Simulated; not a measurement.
The numbers below are computed, except where a source is named.
Species: the bohrium ion Bh3+. Configuration: [Rn] 5f14 6d4. Code: a radial shooting solver on a logarithmic mesh with Libxc functionals. Model: scalar-relativistic Kohn-Sham, r2SCAN, spin-unpolarised, spherical densities, finite nucleus; meta-GGA in the generalised Kohn-Sham scheme; Fermi nuclear charge, rms radius 5.97 fm (estimated from 0.836 A^(1/3) + 0.57 fm). Some entries of the table are withheld. Estimate them.

orbital  occ.  eigenvalue (eV)  r(max) (bohr)
1s          2        -170066.2       0.005937
2s          2        -33923.09        0.03746
2p          6        -26294.17        0.03389
3s          2        -9008.106            (1)
3p          6        -6952.556         0.1146
3d         10        -5575.817        0.09472
4s          2        -2530.021         0.2385
4p          6        -1862.039         0.2629
4d         10        -1335.036            (2)
4f         14              (3)         0.2254
5s          2        -643.1327         0.4802
5p          6        -425.8400         0.5435
5d         10        -238.3415            (4)
6s          2        -127.9595         0.9777
6p          6         -73.4094          1.187
5f         14         -65.7259         0.6845
6d          4         -30.7352          1.586

Answer. 
(1) 3s r(max) (bohr): 0.1076
(2) 4d r(max) (bohr): 0.2655
(3) 4f eigenvalue (eV): -827.8161
(4) 5d r(max) (bohr): 0.6001

The run behind this needed 0.15 s of wall time on one thread of Arm Neoverse V2. The host was shared with other jobs, which can slow a run.
